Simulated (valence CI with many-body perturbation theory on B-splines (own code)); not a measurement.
Mc⁴¹⁺: one-electron terms

Computed by valence CI with perturbative core correlation (CI+MBPT): six valence electrons over a frozen Dirac-Fock core [Xe] 4f14, a basis of 7 s, 7 p, 8 d, 6 f, 4 g, 1 h functions for each j, with the one-electron correlation potential Σ1, the two-electron term Σ2, the three-electron term Σ3, Breit, model QED; selected CI, second order for the rest, scaled by the run's own slope (own B-spline code, finite nucleus).

The last digits are not significant, and no measured levels were compared; by estimate large intervals hold to a few tenths of a per cent, small ones and those within an open d or f shell to about a per cent. Among the levels kept, up to 560 cm⁻¹ of a level comes from second order outside the variational space, and about a tenth of that is noise between levels of different J, which matters for small intervals. The list stops below the first excitations out of the core. Only levels of the ground parity were solved; by the run's estimate the other parity begins above the list, which can be wrong where configurations are misplaced. The start configuration was taken from a lighter ion of the sequence.

These are the spectroscopic orbitals of the CI (the correlating ones are not listed), shaped by the core and the other valence electrons. h is the expectation value of the core's Dirac-Fock operator, without the valence repulsion; Σ1 is computed up to l = 3 at one energy for each symmetry, that of its lowest orbital but kept below the first core excitation, so for empty shells it is not the orbital's own correlation shift; Breit and QED include the response of the core, and the two lowest orbitals of each symmetry also the frequency dependence of Breit exchange, which makes a step in that column.

```csv
Orbital,h (hartree),Σ1 (cm⁻¹),Breit (cm⁻¹),QED (cm⁻¹),⟨r⟩ (bohr)
6s1/2,-53.117,-16431,10786,7402,0.7012
7s1/2,-35.451,-6640,5808,4033,1.053
8s1/2,-25.402,-3536,3425,2431,1.476
6p1/2,-50.86,-17019,16033,1615,0.7152
7p1/2,-34.191,-7134,8862,907,1.074
8p1/2,-24.623,-3841,5182,555,1.506
6p3/2,-45.582,-10529,5922,1634,0.8056
7p3/2,-31.273,-4992,3473,967,1.179
8p3/2,-22.828,-2843,2629,607,1.628
5d3/2,-66.963,-22413,12504,-1093,0.4936
6d3/2,-42.129,-10660,5817,-366,0.8256
7d3/2,-29.27,-5414,3297,-196,1.222
5d5/2,-65.125,-19776,7703,-353,0.5103
6d5/2,-41.222,-10571,3765,-49.4,0.8456
7d5/2,-28.751,-5420,2227,-19.3,1.245
5f5/2,-56.651,-39580,3627,-1223,0.5231
6f5/2,-37.081,-11680,1956,-511,0.8832
5f7/2,-56.14,-33033,1316,-867,0.5300
6f7/2,-36.812,-11024,823,-348,0.8909
5g7/2,-47.966,,-125,-694,0.5302
5g9/2,-47.868,,-1246,-588,0.5328
```

Among the shells of the start configuration 5d6, Σ1 is largest in size for 5d3/2, where it is 0.15 % of h.

Lowest root of each symmetry, sizes in configuration state functions:

```tsv
J	Parity	Roots	Reference	Variational	Second order	Change by selected CI (cm⁻¹)	Change by second order (cm⁻¹)
0	even	5	9	23566	671577	-40465	-39
1	even	4	15	34312	1719280	-33685	-87
2	even	8	25	33948	2696513	-34206	-330
3	even	6	23	32061	3280993	-31545	-337
4	even	7	19	32835	3621059	-31610	-478
5	even	2	10	30628	3456171	-32231	-300
6	even	2	6	31086	3166108	-31282	-176
```

Cost: the run behind this took 38 min on one thread of Intel Xeon at 2.3 GHz. The host was shared with other jobs.
